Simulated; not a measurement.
Reactions of ClH3S2Si, SMILES `S[SiH](S)Cl`.

Computed with an electronic-structure code on PBE0-D4/def2-TZVP structures; ΔE is electronic, products minus reactants. CCSD(T)/CBS is the MP2 limit (def2-TZVPP, def2-QZVPP) plus CCSD(T) − MP2 in def2-TZVPP, frozen cores. This one scheme is used for every species. For Br, Ge, Mg outer-core shells are correlated without core-valence functions, which leaves a few kJ/mol of doubt a bond. Scalar relativity is left out up to krypton. One conformer a species, not always the lowest.

Q: Order these by ΔE at CCSD(T)/CBS, lowest first. (Best estimate.)
A. `S[SiH](S)Cl` + `OCB(O)O` → `OC[SiH](S)Cl` + `OB(O)S`
B. `S[SiH](S)Cl` + `F[CH2][GeH2][Cl]` → `FC[SiH](S)Cl` + `[SH][GeH2][Cl]`
C. `S[SiH](S)Cl` + `[SiH3]OC1=CC1` → `[SiH3]O[SiH](S)Cl` + `SC1=CC1`
D. `S[SiH](S)Cl` + `SB(S)Cl` → `S[SiH](Cl)Cl` + `SB(S)S`
E. `S[SiH](S)Cl` + `C[CH2][Al]([Cl])[Br]` → `S[Si](S)(Cl)Cl` + `C[CH2][AlH][Br]`
F. `S[SiH](S)Cl` + `[SiH3][O][Mg][SH]` → `[SiH3]O[SiH](S)Cl` + `[SH][Mg][SH]`
G. `S[SiH](S)Cl` + `NB(Cl)Cl` → `N[SiH](S)Cl` + `SB(Cl)Cl`
H. `S[SiH](S)Cl` + `COB(Br)OC` → `CO[SiH](S)Cl` + `COB(S)Br`

A: C (-25.4 kcal/mol), F (-9.2 kcal/mol), D (-4.6 kcal/mol), B (+0.5 kcal/mol), H (+4.6 kcal/mol), A (+6.6 kcal/mol), G (+11.2 kcal/mol), E (+17.3 kcal/mol).

Largest T1 diagnostic: 0.013, for `SB(S)S`.

Wall times of runs on species here: PBE0-D4/def2-TZVP vibrational analysis (17 runs), 21 s to 5.9 min each. They ran on 2 to 4 threads of various AMD EPYC and Arm Neoverse processors (where recorded), plus one NVIDIA H100 GPU for 2 of the runs. Some shared hosts and GPUs; development build.
